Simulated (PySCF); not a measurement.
Several orderings of computed values.

All species are isolated and taken at one optimised geometry, non-relativistic unless stated. Electronic properties by PySCF.

The conformers computed, where there is a choice (atom-mapped SMILES and torsion angles):
- `[CH2:1]=[C:2]([O:3][CH2:4][CH3:5])[C:6](=[O:7])[CH:8]=[O:9]`: C1–C2–O3–C4 3°, C2–O3–C4–C5 178°, C1–C2–C6–O7 9°, C2–C6–C8–O9 86°
- `[CH3:1][S@:2](=[O:3])[c:4]1[cH:5][cH:6][cH:7][cH:8][c:9]1[CH2:10][F:11]`: C1–S2–C4–C5 -89°, C8–C9–C10–F11 4°
- `[CH3:1][S@@:2](=[O:3])[C:4]1=[CH:5][CH:6]=[C:7]([F:8])[CH:9]=[CH:10][CH2:11]1`: C1–S2–C4–C5 85°
- `[CH3:1][O:2][C@@H:3]([CH3:4])[CH2:5][S:6](=[O:7])(=[O:8])[Cl:9]`: C1–O2–C3–C4 91°, O2–C3–C5–S6 41°, C3–C5–S6–O7 -97°
- `[CH3:1][CH2:2][c:3]1[cH:4][cH:5][c:6]2[s:7][cH:8][n:9][c:10]2[cH:11]1`: C1–C2–C3–C4 88°
- `[CH3:1][CH2:2][C@@H:3]([F:4])[C@@:5]([CH3:6])([F:7])[S:8](=[O:9])(=[O:10])[Cl:11]`: C1–C2–C3–F4 67°, C2–C3–C5–C6 -161°, C3–C5–S8–O9 66°

The conformers of `CCO[Si@H](O)[SiH2][SiH2]Cl`, `O=CO[C@@H]1CC[C@H]2O[C@@H]12` and `O=CO[C@@H]1CCCC1=O` aren't listed.

(1) Rank by smallest rotational constant, highest first (GFN2-xTB).
A. `[S@](C)(=O)c1c(cccc1)CF`
B. `CO[C@@H](C)CS(=O)(=O)Cl`
C. `C1COCCN1`
D. `C[S@@](=O)C1=CC=C(F)C=CC1`
E. `C=C(OCC)C(=O)C=O`

(2) Rank by HOMO–LUMO gap, highest first (PBE0/pcSseg-1 at GFN2-xTB geometries).
A. `C[S@](=O)c1ccccc1CF`
B. `C=C1C(C#N)=CC(F)=C1F`
C. `CCc1cc2c(cc1)scn2`
D. `CO[C@@H](C)CS(=O)(=O)Cl`
E. `C[S@@](=O)C1=CC=C(F)C=CC1`
F. `CCO[Si@H](O)[SiH2][SiH2]Cl`

(3) Rank by HOMO energy, lowest first (PBE0/pcSseg-1 at GFN2-xTB geometries).
A. `O=CO[C@@H]1CC[C@H]2O[C@@H]12`
B. `C[S@](=O)c1ccccc1CF`
C. `O=CO[C@@H]1CCCC1=O`
D. `C[S@@](=O)C1=CC=C(F)C=CC1`

(4) Rank by dipole moment, lowest first (PBE0/pcSseg-1 at GFN2-xTB geometries).
A. `CC[C@@H](F)[C@@](C)(F)S(=O)(=O)Cl`
B. `C[S@](=O)c1ccccc1CF`
C. `C1CNCCO1`
D. `CO[C@H](CS(=O)(Cl)=O)C`

Answers

(1) C (2.708 GHz), E (0.826 GHz), B (0.709 GHz), A (0.574 GHz), D (0.521 GHz).

(2) D (7.43 eV), F (6.90 eV), A (5.90 eV), C (5.72 eV), E (5.11 eV), B (3.92 eV).

(3) A (-7.94 eV), C (-7.38 eV), B (-6.89 eV), D (-6.69 eV).

(4) C (1.19 D), A (2.13 D), B (4.09 D), D (5.29 D).

Time and hardware: 11 timed runs behind this (PBE0/pcSseg-1 NMR shielding; inputs of 13 to 20 atoms) needed 11 to 97 s of wall time each (median 52 s), on one thread of various Arm Neoverse processors (where recorded). Some hosts were shared, so the times are rough.
